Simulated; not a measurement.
Isomers of C$_{2}$H$_{7}$NSi, relaxed with PBE0-D4/def2-TZVP; electronic energies, one conformer each and not always the lowest. Functionals use def2-TZVPP; CBS adds triple-zeta CCSD(T) − MP2 to the MP2 limit of def2-TZVPP and def2-QZVPP.

Task: Order them by energy at frozen-core CCSD(T)/CBS, lowest first. (An estimate is asked.)
A. `C=NC[SiH3]`
B. `CC1N[SiH2]1`
C. `C=N[SiH2]C`
D. `CN1C[SiH2]1`
E. `C/N=C\[SiH3]`
F. `NC1C[SiH2]1`
G. `C/C=N\[SiH3]`
H. `C=CN[SiH3]`

Result: C (0.0 kcal/mol), H (4.5 kcal/mol), G (6.8 kcal/mol), B (21.6 kcal/mol), A (25.0 kcal/mol), E (27.3 kcal/mol), D (30.2 kcal/mol), F (32.1 kcal/mol).

Task: How do PBE0-D4, ωB97M-V, r2SCAN-D4, B3LYP-D4 place them (kcal/mol, against `C=N[SiH2]C`)? (An estimate is asked.)

Result: The calculation gave: 
| isomer | PBE0-D4 | ωB97M-V | r2SCAN-D4 | B3LYP-D4 |
| --- | --- | --- | --- | --- |
| `C/C=N\[SiH3]` | 5.6 | 6.7 | 5.9 | 5.6 |
| `C=CN[SiH3]` | 3.3 | 4.7 | 3.8 | 3.7 |
| `NC1C[SiH2]1` | 27.4 | 31.2 | 30.3 | 34.4 |
| `CN1C[SiH2]1` | 26.1 | 29.4 | 28.2 | 31.1 |
| `C/N=C\[SiH3]` | 25.7 | 27.6 | 26.6 | 26.5 |
| `C=NC[SiH3]` | 23.6 | 25.2 | 24.8 | 24.4 |
| `CC1N[SiH2]1` | 18.1 | 21.1 | 19.9 | 23.8 |

B3LYP here is the variant with VWN-RPA as its local correlation; programs differ in this.

Wall times of runs on species here: CCSD(T)/def2-TZVPP single point (8 runs), 3.6 s to 8.4 min each. They ran on 2 to 4 threads of various AMD EPYC, Arm Neoverse and Intel Xeon processors (where recorded), plus one NVIDIA H100 GPU for one of the runs. Some shared hosts and GPUs; development build.
